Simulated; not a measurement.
Consider the ligand exchange at a Ge–C bond: `N=[C](O)[GeH2][NH2]` + NH₃ → `[NH2][GeH2][NH2]` + `N=CO`.

Gas-phase electronic energies from the program, PBE0-D4/def2-TZVP geometries. CBS: MP2 limit from def2 TZ/QZ plus the TZ coupled-cluster correction, frozen cores. This one scheme is used for every species. DFT in def2-TZVPP. B3LYP here is the variant with VWN-RPA as its local correlation; programs differ in this. For Ge outer-core shells are correlated without core-valence functions, which leaves a few kJ/mol of doubt a bond. Scalar relativity is left out up to krypton. One conformer a species, not always the lowest.

```tsv
level	ΔE (kcal/mol)
r2SCAN-D4	-6.0
B2PLYP	-6.8
PBE	-5.2
B3LYP	-6.8
MP2/def2-TZVPP	-6.2
SCS-MP2/def2-TZVPP	-6.9
CCSD/def2-TZVPP	-6.8
SCS-MP2/def2-QZVPP	-7.0
```

Q: What does CCSD(T)/CBS give? (Best estimate.)

A: The calculation gave: -6.0 kcal/mol. The listed levels differ from it by 0.0, -0.8, 0.8, -0.8, -0.2, -0.9, -0.8, -1.0 kcal/mol.

Largest T1 diagnostic among the species: 0.014.

The D4 term adds +1.0 kcal/mol with B3LYP and +0.6 kcal/mol with PBE0; it sums over pairs of atoms, weighted by their polarisabilities, and B3LYP, whose exchange is more repulsive, gets the larger term. In def2-TZVPP, CCSD(T) changes the Hartree–Fock value by +4.3 kcal/mol (the triples alone add +0.7 kcal/mol) and MP2 changes it by +4.1 kcal/mol.

CCSD(T)/CBS has its own doubt, a few kJ/mol and more with outer-core shells, so smaller differences from it don't rank the levels.

Wall times of runs on species here (4 to 11 atoms): PBE0-D4/def2-TZVPP single point (4 runs), 0.46 to 2.6 s each on 2 to 4 threads; CCSD(T)/def2-QZVPP single point (2 runs), 10 s to 9.2 min each on 2 threads. They ran on AMD EPYC 7R13 or Arm Neoverse V2 (where recorded). Some hosts were shared, so the times are rough. The program was a development build.
